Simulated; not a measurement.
Spin states of [silanone]+, started from a rough parent molecule geometry. Each multiplicity (2, 4) was relaxed separately, from its own PBE0/def2-TZVP geometry; that of the doublet:

```xyz
4

Si     0.0151    -0.0888     0.0007
O     -0.2544     1.4928    -0.0127
H     -1.1987    -0.9269    -0.0139
H      1.4381    -0.4772     0.0259
```

Charge 1. Energies are electronic, without zero-point terms. Only these multiplicities were tried. The multiplicity alone is fixed; the spatial state is the one that the search reached.

Q: Give the order of the spin states from frozen-core CCSD(T)/def2-TZVP (unrestricted).

A: Doublet < quartet. The doublet lies lowest; the quartet follows 86.1 kcal/mol above it.

```csv
state,ΔE (kcal/mol),<S²> of the reference,point group,bonding,Hessian
doublet,0.0,0.76,C2v,same bonds,minimum
quartet,86.1,3.77,Cs,same bonds,minimum
```

- doublet: Distances (Å): Si1–O2 1.615, Si1–H3 1.468, Si1–H4 1.468; angles (°): O2–Si1–H3 115.1, O2–Si1–H4 115.1, H3–Si1–H4 129.7.
- quartet: Bond lengths (Å): Si1–O2 1.984, Si1–H3 1.485, Si1–H4 1.485; angles (°): O2–Si1–H3 93.2, O2–Si1–H4 93.2, H3–Si1–H4 116.9.
